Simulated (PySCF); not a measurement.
**[Ra(NH2)3]−: from a saddle point downhill**

PySCF 2.14.0, RKS PBE0, Ra CRENBL with ECP78, N def2-SVP, H def2-SVP; non-relativistic Hamiltonian with scalar-relativistic core potentials where named; density fitting; no spin-orbit coupling. Relaxed within the symmetry of its start, the geometry (D3h) is

```xyz
10

Ra    0.0000    0.0000    0.0000
N     2.6710    0.0000    0.0000
H     3.3204    0.0000    0.7958
H     3.3204    0.0000   -0.7958
N    -1.3355    2.3132    0.0000
H    -1.6602    2.8755    0.7958
H    -1.6602    2.8755   -0.7958
N    -1.3355   -2.3132    0.0000
H    -1.6602   -2.8756    0.7958
H    -1.6602   -2.8756   -0.7958
```

and its lowest harmonic modes are -328, -328, -297, -34, 47, 47 cm⁻¹ (negative: unstable). It was moved along the lowest mode and relaxed again.

(1) Where does it end, and how much lower?

(2) How do the contacts change?

No frequency check is given for the end, and other unstable modes may remain.

State: singlet.

## Answers

(1) In nearly Cs, 0.462 eV lower, after 58 steps:
```xyz
10

Ra   -0.0008    0.0203    0.1063
N     2.6401   -0.0106    0.2144
H     3.2571   -0.8309    0.1910
H     3.3110    0.7668    0.2269
N    -1.3178    2.2962   -0.1787
H    -0.9785    3.2655   -0.1840
H    -2.3293    2.4189   -0.3096
N    -1.3153   -2.2690    0.0002
H    -0.9427   -3.2250    0.0415
H    -2.3238   -2.4322   -0.1080
```

(2) 
| contact | saddle (Å) | end (Å) |
| --- | --- | --- |
| Ra1–N2 (NH2) | 2.671 | 2.643 |
| Ra1–N5 (NH2) | 2.671 | 2.645 |
| Ra1–N8 (NH2) | 2.671 | 2.642 |

Time and hardware: 3 timed runs behind this (inputs of 10 atoms) took 21 s to 4 min of wall time each, on 2 threads of AMD EPYC 7R43 (Zen 3). The hosts were shared with other jobs, which can slow a run.
